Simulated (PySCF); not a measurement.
These compounds are isomers of formula C2H10O3Si2.

A. SMILES [SiH2](OC)O[SiH2]OC
B. SMILES O([SiH2]OC)CO[SiH3]
C. SMILES CO[SiH](OC)O[SiH3]

Spectrum 1. 1H NMR (500 MHz, computed): δ 5.24 (s, 3H), 3.93 (s, 1H), 3.89 (s, 6H). 13C{1H} NMR (computed): δ 51.9 (CH3).

Spectrum 2. 1H NMR (500 MHz, computed): δ 4.84 (s, 4H), 4.01 (s, 6H). 13C{1H} NMR (computed): δ 52.3 (CH3).

Spectrum 3. 1H NMR (500 MHz, computed): δ 5.36 (s, 2H), 4.93 (s, 2H), 4.89 (s, 3H), 3.86 (s, 3H). 13C{1H} NMR (computed): δ 84.2 (CH2), 50.4 (CH3).

[PySCF 2.14: geometry from GFN2-xTB; NMR shieldings at PBE0/pcSseg-1/GIAO; no relativistic terms; single conformer; one averaged value for each set of equivalent atoms; in vacuum]

δ = σ(ref) − σ, references computed at the same level: TMS for 1H (σ = 31.72 ppm) and 13C (σ = 186.93 ppm). Where no couplings were computed, multiplicities follow the n + 1 count of equivalent neighbours, and m marks all less simple cases (inequivalent or close neighbours, rings, F or P nearby). Shifts are as computed. Against solution values, carbons near 30 ppm lie about +3 ppm off and those near 130 ppm about +5 ppm (rms about the fit 2.1 ppm; single classes can miss by 10 ppm). Of 1328 compounds with measured shifts, 309 miss one by over three times the rms of a fit or turn the order of signals round; such compounds aren't used in these exercises. Signals without a measured value on file couldn't be tested in this way; 1H shifts scatter by 0.2 ppm about their fit, and single ones miss by 0.5 ppm.

Problem. Which spectrum belongs to which compound?

Solution. 1–C, 2–A, 3–B.

- Spectrum 1 (C): a single 13C signal, at 51.9 ppm (methyl carbon bonded to O); δH 3.89 is the hydrogen on a methyl carbon bonded to O; δH 5.24 is the hydrogen on a silicon bonded to O.
- Spectrum 2 (A): a single 13C signal, at 52.3 ppm (methyl carbon bonded to O); δH 4.01 is the hydrogen on a methyl carbon bonded to O; δH 4.84 is the hydrogen on a silicon bonded to 2 O.
- Spectrum 3 (B): 2 13C signals; δC 84.2 is an sp3 carbon bearing two oxygens; δC 50.4 is a methyl carbon bonded to O.

Cost: 3 timed runs behind this (PBE0/pcSseg-1 NMR shielding; inputs of 17 atoms) took 25 to 63 s of wall time each, on one thread of various AMD EPYC, Arm Neoverse and Intel Xeon processors. The hosts were shared, so the times are rough.
